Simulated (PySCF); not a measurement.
Cl$_{5}$W, charge +1, singlet, geometry from GFN2-xTB of the parent state (such geometries of metal compounds can be far from the true shape) (a state made from the parent by changing its charge) (core potentials on W); DF-HF/def2-SV(P) (PySCF).

Input for PySCF:
```python
from pyscf import gto, scf

mol = gto.Mole()
mol.atom = '''
    W    -0.000000    0.000000   -0.000000
    Cl    1.845527   -0.408177   -1.167973
    Cl    0.962335   -0.981487    1.863601
    Cl   -0.962335    0.981487   -1.863601
    Cl   -1.635958   -1.502506    0.053472
    Cl   -0.209570    1.910682    1.114501
'''
mol.basis = 'def2-sv(p)'
mol.ecp = {'W': 'def2-sv(p)'}
mol.charge = 1
mol.spin = 0
mol.verbose = 4
mol.build()

mf = scf.RHF(mol)
mf = mf.density_fit(auxbasis='def2-universal-jkfit')
mf.kernel()
```

### Question
What does PySCF print? Leave out banner, timings and long lists.

### Answer

```
PySCF version 2.14.0

[INPUT] verbose = 4
[INPUT] num. atoms = 6
[INPUT] num. electrons = 98
[INPUT] charge = 1
[INPUT] spin (= nelec alpha-beta = 2S) = 0
[INPUT] symmetry False subgroup None
[INPUT] Mole.unit = angstrom
[INPUT] Symbol           X                Y                Z      unit          X                Y                Z       unit  Magmom
[INPUT]  1 W      0.000000000000   0.000000000000   0.000000000000 AA    0.000000000000   0.000000000000   0.000000000000 Bohr   0.0
[INPUT]  2 Cl     1.845527000000  -0.408177000000  -1.167973000000 AA    3.487540585490  -0.771342740347  -2.207149090887 Bohr   0.0
[INPUT]  3 Cl     0.962335000000  -0.981487000000   1.863601000000 AA    1.818549590083  -1.854741624821   3.521695495466 Bohr   0.0
[INPUT]  4 Cl    -0.962335000000   0.981487000000  -1.863601000000 AA   -1.818549590083   1.854741624821  -3.521695495466 Bohr   0.0
[INPUT]  5 Cl    -1.635958000000  -1.502506000000   0.053472000000 AA   -3.091512571291  -2.839324840516   0.101047435333 Bohr   0.0
[INPUT]  6 Cl    -0.209570000000   1.910682000000   1.114501000000 AA   -0.396029903925   3.610665691136   2.106101655554 Bohr   0.0

nuclear repulsion = 716.987207455551
number of shells = 51
number of NR pGTOs = 230
number of NR cGTOs = 115
basis = def2-sv(p)
ecp = {'W': 'def2-sv(p)'}

******** <class 'pyscf.df.df_jk.DFRHF'> ********
method = DFRHF
initial guess = minao
damping factor = 0
level_shift factor = 0
DIIS = <class 'pyscf.scf.diis.CDIIS'>
diis_start_cycle = 1
diis_space = 8
diis_damp = 0
SCF conv_tol = 1e-09
SCF conv_tol_grad = None
SCF max_cycles = 50
direct_scf = False
Set gradient conv threshold to 3.16228e-05
Initial guess from minao.
******** <class 'pyscf.df.df.DF'> ********
auxbasis = def2-universal-jkfit
init E= -2350.41413868668
  HOMO = -0.582909061528793  LUMO = -0.299372611561353  gap/eV = 7.71542
cycle= 1 E= -2362.53706676032  delta_E= -12.1  |g|= 1.27  |ddm|= 7.66
  HOMO = -0.672009748263157  LUMO = -0.545402774375559  gap/eV = 3.44515
cycle= 2 E= -2361.48282894698  delta_E= 1.05  |g|= 2.49  |ddm|= 3.27
  HOMO = -0.648826592741255  LUMO = -0.312707652756593  gap/eV = 9.14626
cycle= 3 E= -2362.91600021127  delta_E= -1.43  |g|=  0.1  |ddm|= 2.09
  HOMO = -0.648675470289293  LUMO = -0.293865317713485  gap/eV = 9.65488
cycle= 4 E= -2362.91948536124  delta_E= -0.00349  |g|= 0.0361  |ddm|= 0.172
  HOMO = -0.650652961563421  LUMO = -0.295091062753917  gap/eV = 9.67533
cycle= 5 E= -2362.92018167191  delta_E= -0.000696  |g|= 0.0129  |ddm|= 0.073
  HOMO = -0.650226745527131  LUMO = -0.293906204230718  gap/eV = 9.69598
cycle= 6 E= -2362.920350046  delta_E= -0.000168  |g|= 0.00493  |ddm|= 0.0357
  HOMO = -0.650549565832431  LUMO = -0.293112867890826  gap/eV = 9.72635
cycle= 7 E= -2362.92039535779  delta_E= -4.53e-05  |g|= 0.00158  |ddm|= 0.0212
  HOMO = -0.650631203720016  LUMO = -0.292772009394668  gap/eV = 9.73784
cycle= 8 E= -2362.92039969534  delta_E= -4.34e-06  |g|= 0.00026  |ddm|= 0.0083
  HOMO = -0.650618815655069  LUMO = -0.292724705413187  gap/eV = 9.73879
cycle= 9 E= -2362.92039977102  delta_E= -7.57e-08  |g|= 9.62e-05  |ddm|= 0.000896
  HOMO = -0.650627701329434  LUMO = -0.292730516017932  gap/eV = 9.73888
cycle= 10 E= -2362.92039978581  delta_E= -1.48e-08  |g|= 3.58e-05  |ddm|= 0.000413
  HOMO = -0.650625163860588  LUMO = -0.292730382616408  gap/eV = 9.73881
cycle= 11 E= -2362.92039978798  delta_E= -2.17e-09  |g|= 1.18e-05  |ddm|= 0.000196
  HOMO = -0.6506254239823  LUMO = -0.292729406588178  gap/eV = 9.73885
cycle= 12 E= -2362.92039978804  delta_E= -6.09e-11  |g|= 4.65e-06  |ddm|= 3.35e-05
  HOMO = -0.65062550587398  LUMO = -0.292730931370114  gap/eV = 9.73881
Extra cycle  E= -2362.92039978805  delta_E= -3.64e-12  |g|= 5.91e-06  |ddm|= 1.15e-05
converged SCF energy = -2362.92039978805
```
